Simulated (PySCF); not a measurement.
Constitutional and geometric isomers with formula C2H8B2. Isolated molecules, 0 K electronic values unless said otherwise. One relaxed conformer stands for each flexible species; it need not be the lowest. Strings in code marks are SMILES.

Computed with ωB97X-D3(BJ)/def2-TZVP // B3LYP-D3(BJ)/def2-TZVP in PySCF. All candidates: neutral, multiplicity 1. Delta-SCF ions had no search for a lower state. Excitations are Tamm–Dancoff values on a coarser integration grid. The basis has no diffuse functions, so Rydberg states are missing or too high.

The vertical ionisation energy (Delta-SCF) comes out as 10.48 eV and the HOMO is -10.51 eV. The T1 excitation (TDA) is 4.26 eV.

### Question
Name which member has these values.
A) `BC(B)C`
B) `BBCC`
C) `BCBC`
D) `BCCB`

### Answer
B, `BBCC`. The others give `BCBC`: 11.20 eV, -11.27 eV, 5.26 eV; `BCCB`: 11.14 eV, -11.18 eV, 5.38 eV; `BC(B)C`: 11.04 eV, -11.14 eV, 5.01 eV
